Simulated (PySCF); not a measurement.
A PySCF script (with the pyscf-properties extension) for the NMR shieldings of `C([C@H]1[C@@H](B)[C@@]1(C)SC)#CC`, C8H13BS, on a GFN2-xTB geometry:

```python
import basis_set_exchange as bse
import numpy as np
from pyscf import gto, dft
from pyscf.prop import nmr

atoms = """
B    -0.583905   -1.952358    0.325135
C    -0.520733   -1.020087   -0.898107
C     0.674526   -0.079753   -1.138615
C     1.750770   -0.033778   -0.201749
C     2.653624    0.019370    0.586641
C     3.740441    0.076364    1.537801
C    -0.659749    0.498951   -0.807111
C    -1.444594    1.208743   -1.882462
S    -0.865799    1.251313    0.821891
C    -2.454566    0.510196    1.291348
H    -1.181019   -2.956996    0.244304
H    -0.034776   -1.675300    1.319113
H    -0.946868   -1.398381   -1.825068
H     0.999875    0.012780   -2.171763
H     4.331337    0.977785    1.376612
H     3.341684    0.091972    2.551781
H     4.385189   -0.795189    1.423441
H    -1.172634    2.263460   -1.898049
H    -2.515001    1.134364   -1.692297
H    -1.240656    0.780943   -2.862737
H    -3.240375    0.847653    0.621176
H    -2.666019    0.839207    2.303459
H    -2.355504   -0.574277    1.258272
"""
names = dict.fromkeys(["B", "C", "S", "H"], "pcSseg-1")
basis = {el: gto.basis.parse(bse.get_basis(n, elements=[el], fmt="nwchem")) for el, n in names.items()}
mol = gto.M(atom=atoms, basis=basis, charge=0, verbose=0)
mf = dft.RKS(mol, xc="PBE0")
mf.grids.level = 2
mf.grids.alignment = dft.numint.BLKSIZE   # the property module wants whole blocks of grid points
mf.conv_tol = 1e-9
mf.kernel()

calc = nmr.RKS(mf)   # GIAO
C = mf.mo_coeff
Co = C[:, mf.mo_occ > 0]
resp = mf.gen_response(singlet=True, hermi=2)
def vind(x):   # induced exchange potential for any number of trial vectors
    d = np.einsum("pi,xij,qj->xpq", C, 2 * x.reshape(-1, C.shape[1], Co.shape[1]), Co, optimize=True)
    return np.einsum("xpq,pi,qj->xij", resp(d - d.transpose(0, 2, 1)), C, Co, optimize=True).ravel()
mo1, _ = nmr.rhf.solve_mo1(calc, with_cphf=vind)
sigma = calc.kernel(mo1)
for i, s in enumerate(sigma):   # ppm
    print("%2d %-2s %9.2f" % (i, mol.atom_pure_symbol(i), np.trace(s) / 3))
```

Task: What are the results?

Result: 
```
 0 B      11.77
 1 C     147.94
 2 C     148.46
 3 C     102.10
 4 C     101.17
 5 C     182.02
 6 C     125.37
 7 C     155.76
 8 S     481.78
 9 C     157.51
10 H      23.48
11 H      24.18
12 H      30.35
13 H      29.13
14 H      29.68
15 H      29.64
16 H      29.74
17 H      29.74
18 H      29.61
19 H      31.03
20 H      29.06
21 H      29.47
22 H      31.41
```

These numbers come from an equivalent density-fitted implementation of the same equations, which agrees with the script to about 0.01 ppm for H and up to a few tenths of a ppm for heavy atoms, so last digits may differ.

Size and cost of the density-fitted run: 242 basis functions, 2.2 min wall time on 1 thread of an Arm Neoverse N1, shared host; peak memory 1.1 GiB.
